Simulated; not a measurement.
The gradient vanishes at this geometry of C4B2 (point group Ci).

```xyz
6

B      1.2096     0.1031     0.0541
C      0.7325     1.4366    -0.0658
C     -0.5098     1.1577     0.0490
B     -1.2096    -0.1031    -0.0541
C     -0.7325    -1.4366     0.0658
C      0.5098    -1.1577    -0.0490
```
Charge 0, spin multiplicity 1.

Question: Minimum or saddle, according to PBE0-D3(BJ)/def2-TZVP, restricted as run?

Answer: Minimum. Harmonic wavenumbers (cm⁻¹): 133, 211, 326, 371, 422, 503 (the lowest ones). The finite-difference Hessian keeps the D3 coordination weights fixed. Another start of this set ends 1.07 eV lower at this level (planar, 9 bonds (1 B with 3 neighbours, 1 B with 5 neighbours, 2 C with 2 neighbours, 2 C with 3 neighbours); C2v). The multiplicity was held at 1; other spin states were not compared, and one may lie lower.
